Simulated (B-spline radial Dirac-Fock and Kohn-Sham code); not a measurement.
Magnetic form factor of the 3d shell of Np⁷⁴⁺

System: neptunium as Np⁷⁴⁺, configuration [Ar] 3d1.

Calculated with a radial atomic solver, using Dirac-Fock orbitals of the configuration average with a finite nucleus. ⟨j_K⟩ is the integral of the 3d radial density with the spherical Bessel function j_K(4πsr), s = sin θ/λ.

```
s (Å⁻¹)    ⟨j0⟩    ⟨j2⟩    ⟨j4⟩
      0  1.0000  0.0000  0.0000
   0.05  0.9997  0.0001  0.0000
    0.1  0.9987  0.0005  0.0000
   0.15  0.9970  0.0012  0.0000
    0.2  0.9947  0.0021  0.0000
   0.25  0.9917  0.0033  0.0000
    0.3  0.9881  0.0048  0.0000
   0.35  0.9838  0.0064  0.0000
    0.4  0.9789  0.0084  0.0000
   0.45  0.9734  0.0106  0.0000
    0.5  0.9673  0.0130  0.0001
    0.6  0.9532  0.0185  0.0001
    0.7  0.9369  0.0249  0.0003
    0.8  0.9183  0.0321  0.0004
    0.9  0.8978  0.0400  0.0007
      1  0.8753  0.0485  0.0010
    1.1  0.8512  0.0575  0.0015
    1.2  0.8255  0.0670  0.0020
    1.4  0.7701  0.0869  0.0036
    1.6  0.7108  0.1074  0.0059
```

Radial moments of the shell: ⟨r²⟩ = 0.01806, ⟨r⁴⟩ = 0.0005416, ⟨r⁶⟩ = 2.433e-05 in powers of bohr.
